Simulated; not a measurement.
Results of a calculation; reference values are marked as such.
N+, configuration [He] 2s2 2p(up 2, down 0) (the NIST ground configuration).

Code: a radial shooting solver on a logarithmic mesh with Libxc functionals. Model: scalar-relativistic Kohn-Sham, r2SCAN, spin-polarised, spherical densities, finite nucleus; meta-GGA in the generalised Kohn-Sham scheme; Fermi nuclear charge, rms radius 2.5582 fm.

Energy parts (hartree):
part                      energy
total                  -54.04777
kinetic                 53.97322
electron-nucleus      -124.06833
Hartree                 22.34773
exchange-correlation    -6.30039

Orbitals (lengths in bohr, moments of r in powers of bohr):
orbital  occ.  eigenvalue (hartree)    <r^4>
1s up       1             -14.94374  0.01349
1s down     1             -14.88400  0.01307
2s up       1              -1.29682    5.941
2s down     1              -1.11135    7.159
2p up       2              -0.82760    8.244
2p down     0              -0.64504    11.03

The highest occupied level is 2p up at -22.520 eV. The electron density at the nucleus is 212.4 e/bohr^3 (large components only).

The run behind this needed 0.1 s on one thread of Intel Xeon Platinum 8375C. The host was shared with other jobs, which can slow a run.
